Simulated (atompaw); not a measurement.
carbon (C): PAW (atompaw) pseudisation with PBEsol, scalar-relativistic reference atom.

carbon (C), PAW, made with atompaw 4.2.0.5 (PBEsol, scalar-relativistic). Core [He], reference 2s1.5 2p2.5. Waves: 2s (bound): rc 2.90 bohr; 2s channel at -0.7 Ry: rc 2.90 bohr; 2p (bound): rc 2.90 bohr; 2p channel at 1.3 Ry: rc 2.90 bohr. Local part: ultrasoft scheme with l = 2 at 1 Ry, radius 2.25 bohr. Core correction: smooth core density matched at 2.65 bohr. Augmentation charge: besselshape compensation charge, radius 1.72 bohr; PAW radius 2.90 bohr; waves and projectors: custom polynom2 7 10 vanderbiltortho.

Q: Does the generator finish with these settings?

A: Yes, a potential is produced.

Q: Estimate the cutoffs (Ry, on a coarse ladder) from which the occupation-weighted sum of valence levels, in a spherical-Bessel basis at the reference potential, stays within 10 and 1 mRy of its value at 400 Ry.

A: 10 Ry and 30 Ry.

Q: What does a ghost test show?

A: No extra level below or beside the all-electron valence levels (s, p, d, f tested).

Q: Is the overlap operator S = 1 + Σ q|β⟩⟨β| positive definite (Bessel basis up to 400 Ry)?

A: Yes: its lowest eigenvalue is 0.82 (s channel).

Time and hardware: the atompaw run behind this took 1.8 s of wall time on one thread (processor not recorded).
